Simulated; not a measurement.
Consider the substitution at a C–B bond: `OB([SiH3])CI` + H–F → `FCI` + `OB[SiH3]`.

Calculated with an electronic-structure code (gas phase, PBE0-D4/def2-TZVP geometries, no zero-point term in ΔE). CCSD(T)/CBS is the MP2 limit (def2-TZVPP, def2-QZVPP) plus CCSD(T) − MP2 in def2-TZVPP, frozen cores. This one scheme is used for every species. Functionals use def2-TZVPP. B3LYP here is the variant with VWN-RPA as its local correlation; programs differ in this. def2 core potentials past Kr. For I outer-core shells are correlated without core-valence functions, which leaves a few kJ/mol of doubt a bond. Each species was taken in one conformer, which may not be the lowest.

`OB([SiH3])CI`:

```xyz
11

O     0.663    1.742    0.289
B     0.335    0.429    0.173
Si   -0.723   -0.302   -1.407
C     0.817   -0.502    1.338
I    -1.047   -0.644    2.415
H     0.300    2.308   -0.396
H    -1.928    0.531   -1.684
H     0.124   -0.251   -2.636
H    -1.150   -1.712   -1.205
H     1.541   -0.071    2.028
H     1.068   -1.528    1.085
```

H–F:

Z-matrix (Å, degrees):
```
F
H 1 0.920
```

`FCI`:

Z-matrix (Å, degrees):
```
C
F 1 1.353
I 1 2.142 2 111.0
H 1 1.088 2 109.9 3 117.7
H 1 1.088 2 109.9 3 -117.7
```

`OB[SiH3]`:

```xyz
8

O    -1.474   -1.029    0.362
B    -0.573   -0.448   -0.460
Si    0.912    0.682    0.330
H    -2.141   -1.545   -0.100
H    -0.670   -0.616   -1.650
H     0.843    2.063   -0.230
H     2.235    0.119   -0.067
H     0.868    0.775    1.815
```

| level | ΔE (kJ/mol) |
| --- | --- |
| B3LYP-D4 | 106.3 |
| MP2/def2-TZVPP | 134.8 |

Question: What does CCSD(T)/CBS give? (An estimate is asked.)

Answer: the program gave: +126.3 kJ/mol. The listed levels differ from it by -20.0, 8.5 kJ/mol.

Largest T1 diagnostic among the species: 0.014.

The D4 term adds +16.1 kJ/mol with B3LYP and +8.9 kJ/mol with PBE0; it sums over pairs of atoms, weighted by their polarisabilities, and B3LYP, whose exchange is more repulsive, gets the larger term. From PBE to PBE0 (25 % exact exchange), in def2-TZVPP and without D4, ΔE moves by +7.0 kJ/mol. In def2-TZVPP, CCSD(T) changes the Hartree–Fock value by +34.4 kJ/mol (the triples alone add +4.3 kJ/mol) and MP2 changes it by +48.4 kJ/mol.

CCSD(T)/CBS has its own doubt, a few kJ/mol and more with outer-core shells, so smaller differences from it don't rank the levels.

Wall times of runs on species here (2 to 11 atoms): CCSD(T)/def2-QZVPP single point, 0.75 s on 2 threads; PBE0-D4/def2-TZVPP single point (4 runs), 0.15 to 3.8 s each on 2 to 4 threads; B3LYP-D4/def2-TZVPP single point (4 runs), 0.25 s to 2.3 min each on 2 to 4 threads; PBE0-D4/def2-TZVP vibrational analysis (3 runs), 1.2 to 57 s each on 2 threads; PBE0-D4/def2-TZVP relaxation (4 runs), 0.76 to 43 s each on 2 to 4 threads; CCSD(T)/def2-TZVPP single point (4 runs), 0.25 s to 5.7 min each on 2 to 4 threads. The processor was Arm Neoverse V1 (where recorded). Some hosts were shared, so the times are rough. The program was a development build.
